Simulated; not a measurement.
Consider the ligand exchange at a Ge–F bond: `[CH3][GeH]([F])[F]` + `N=C=O` → `[CH3][GeH]([F])[N]=C=O` + H–F.

Gas-phase electronic energies from the program, PBE0-D4/def2-TZVP geometries. CCSD(T)/CBS is the MP2 limit (def2-TZVPP, def2-QZVPP) plus CCSD(T) − MP2 in def2-TZVPP, frozen cores. This one scheme is used for every species. Functionals use def2-TZVPP. B3LYP here is the variant with VWN-RPA as its local correlation; programs differ in this. HSE06 is defined as in plane-wave codes. For Ge outer-core shells are correlated without core-valence functions, which leaves a few kJ/mol of doubt a bond. Scalar relativity is left out up to krypton. One conformer a species, not always the lowest.

`[CH3][GeH]([F])[F]`:

Cartesian coordinates in Å:
```
C -0.086 0.790 -0.700
Ge 0.074 -0.563 0.655
F 1.451 -1.545 0.289
F -1.270 -1.644 0.512
H -0.988 1.380 -0.535
H 0.783 1.448 -0.677
H -0.146 0.307 -1.676
H 0.182 -0.173 2.132
```

`N=C=O`:

```xyz
4

N    -0.684   -0.123    0.321
C     0.287    0.308   -0.254
O     1.143    0.838   -0.831
H    -0.746   -1.022    0.764
```

`[CH3][GeH]([F])[N]=C=O`:

Cartesian coordinates in Å:
```
C 1.672 0.116 0.416
Ge 0.058 0.223 -0.622
F -0.001 -1.151 -1.684
N -1.367 0.043 0.503
C -2.514 -0.317 0.487
O -3.627 -0.650 0.549
H 1.701 0.928 1.144
H 1.693 -0.837 0.945
H 2.544 0.186 -0.235
H -0.158 1.458 -1.503
```

H–F:

```xyz
2

F    -0.416   -0.135    0.141
H     0.416    0.135   -0.141
```

| level | ΔE (kcal/mol) | difference from CCSD(T)/CBS |
| --- | --- | --- |
| LDA (SPW92) | 5.8 | 2.6 |
| PBE-D4 | 5.9 | 2.7 |
| revPBE-D4 | 5.1 | 1.9 |
| BLYP-D4 | 6.7 | 3.5 |
| r2SCAN-D4 | 6.6 | 3.4 |
| B97M-V | 7.2 | 4.0 |
| PBE0-D4 | 4.3 | 1.1 |
| B3LYP-D4 | 5.5 | 2.3 |
| r2SCANh-D4 | 5.9 | 2.7 |
| HSE06-D4 | 4.3 | 1.1 |
| BHLYP-D4 | 4.4 | 1.2 |
| ωB97X-V | 5.6 | 2.4 |
| ωB97M-V | 5.4 | 2.2 |
| B2PLYP | 5.6 | 2.4 |
| revPBE | 7.3 | 4.1 |
| BLYP | 8.8 | 5.6 |
| r2SCAN | 6.9 | 3.7 |
| PBE0 | 5.3 | 2.1 |
| B3LYP | 7.2 | 4.0 |
| r2SCANh | 6.2 | 3.0 |
| r2SCAN0 | 5.3 | 2.1 |
| HSE06 | 5.2 | 2.0 |
| BHLYP | 5.9 | 2.7 |
| CAM-B3LYP | 7.0 | 3.8 |
| LC-ωPBE | 5.8 | 2.6 |
| HF/def2-SVP | 4.5 | 1.3 |
| MP2/def2-SVP | 4.7 | 1.5 |
| CCSD/def2-SVP | 5.4 | 2.2 |
| CCSD(T)/def2-SVP | 5.4 | 2.2 |
| HF/def2-TZVPP | 5.0 | 1.8 |
| MP2/def2-TZVPP | 2.1 | -1.1 |
| SCS-MP2/def2-TZVPP | 3.3 | 0.1 |
| CCSD/def2-TZVPP | 3.4 | 0.2 |
| CCSD(T)/def2-TZVPP | 3.2 | 0.0 |
| HF/def2-QZVPP | 5.5 | 2.3 |
| MP2/def2-QZVPP | 2.2 | -1.0 |
| SCS-MP2/def2-QZVPP | 3.4 | 0.2 |
| HF/CBS(def2) | 5.5 | 2.3 |
| MP2/CBS(def2) | 2.0 | -1.2 |
| CCSD/CBS(def2) | 3.3 | 0.1 |
| CCSD(T)/CBS | 3.2 | 0 |

Task: What do rigid-rotor, harmonic-oscillator terms from PBE0-D4/def2-TZVP frequencies (298.15 K, 1 bar) make of the CCSD(T)/CBS value? (Estimate.)

Result: Computed: ΔZPE = -0.4 kcal/mol, ΔH = +3.5 kcal/mol, ΔS = -3 J/(mol·K), ΔG = +3.8 kcal/mol. Modes under 50 cm⁻¹ make the entropy rough.

Largest T1 diagnostic among the species: 0.018.

In def2-TZVPP, CCSD(T) changes the Hartree–Fock value by −1.8 kcal/mol (the triples alone add −0.1 kcal/mol) and MP2 changes it by −2.9 kcal/mol. Leaving LDA and LC-ωPBE aside and taking each functional with its dispersion term where it has one, the values, not all of them listed here, spread over 3.9 kcal/mol, from PBE-QIDH to B97M-V. LDA lies −1.2 kcal/mol from PBE without D4.

CCSD(T)/CBS has its own doubt, a few kJ/mol and more with outer-core shells, so smaller differences from it don't rank the levels.

Wall-clock times of runs on species here (2 to 10 atoms): BLYP-D4/def2-TZVPP single point (4 runs), 0.15 to 2.7 s each; PBE0-D4/def2-TZVPP single point (4 runs), 0.15 to 4 s each; CCSD(T)/def2-SVP single point (4 runs), 0.15 to 15 s each; wB97X-V/def2-TZVPP single point (4 runs), 0.4 to 9.5 s each; PBE0-D4/def2-TZVP relaxation (4 runs), 0.76 s to 2.7 min each; CCSD(T)/def2-TZVPP single point (4 runs), 0.25 s to 6.2 min each. They ran on 2 to 4 threads of Arm Neoverse V2 (where recorded). Some hosts were shared, and the program was a development build.
